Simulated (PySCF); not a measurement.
## Structure elucidation problem

The spectra below were simulated for a compound C5H8O4Si.

$^{1}$H NMR (400 MHz, computed): δ 6.14 (m, 1H), 5.99 (m, 1H), 5.74 (m, 1H), 5.54 (m, 1H), 4.89 (s, 3H), 4.84 (m, 1H).

$^{13}$C{$^{1}$H} NMR (computed): δ 158.8 (C), 140.6 (CH), 123.8 (CH2), 101.4 (CH), 88.9 (CH).

Level of theory: shieldings: GIAO PBE0/pcSseg-1, GFN2-xTB geometry, in PySCF (a single conformation, non-relativistic Hamiltonian, in vacuum, equivalent nuclei averaged).

δ = σ(ref) − σ, references computed at the same level: TMS for $^{1}$H and $^{13}$C.

**Question.** Choose the structure that fits.
A. O=CO[C@@H]1OCC(=O)C[SiH2]1
B. CC(=O)O[SiH2]OC(C)=C=O
C. CO[SiH](C#CC(=O)O)OC
D. C=C[C@@H]1OC(=O)O[C@H]1O[SiH3]

**Answer.** D. 

- The formula gives 3 degrees of unsaturation (1 ring in the answer).
- 5 carbon signals for 5 carbons: no two carbons are equivalent.
- Carbon types of the structure: 1 × C, 3 × CH, 1 × CH2, leaving 3 H on heteroatoms.
- δC 158.8: carbonate carbon; lone-pair donation from the attached heteroatom keeps it upfield of a ketone carbonyl.
- δC 140.6: alkene CH; an sp2 carbon of a C=C bond.
- δC 123.8: terminal =CH2 carbon; the olefinic region.
- δC 101.4: sp3 carbon bearing two oxygens; 2 electronegative neighbours deshield it.
- δC 88.9: allylic sp3 CH bonded to O; deshielded by the electronegative neighbour.

The others: O=CO[C@@H]1OCC(=O)C[SiH2]1 would give 8 signals for carbon-bound and other non-exchanging H, not 6; CO[SiH](C#CC(=O)O)OC would give 4 carbon signals, not 5; CC(=O)O[SiH2]OC(C)=C=O would give 3 signals for carbon-bound and other non-exchanging H, not 6.

Shifts are as computed. Against solution values, carbons near 30 ppm lie about +3 ppm off and those near 130 ppm about +5 ppm. Of 1309 compounds with measured shifts, 239 miss one by over three times the rms of a fit or turn the order of signals round; such compounds aren't used in these exercises. No couplings were computed; multiplicities are counted from neighbouring protons, with m where these are inequivalent, close in shift, in a saturated or five-membered ring or joined by F or P, and br s for small geminal =CH2 splittings.

Run times: 4 timed runs behind this (PBE0/pcSseg-1 NMR shielding; inputs of 18 atoms) took 51 to 88 s of wall time each, on one thread of Arm Neoverse N1 or Arm Neoverse V2. The hosts were shared with other jobs.
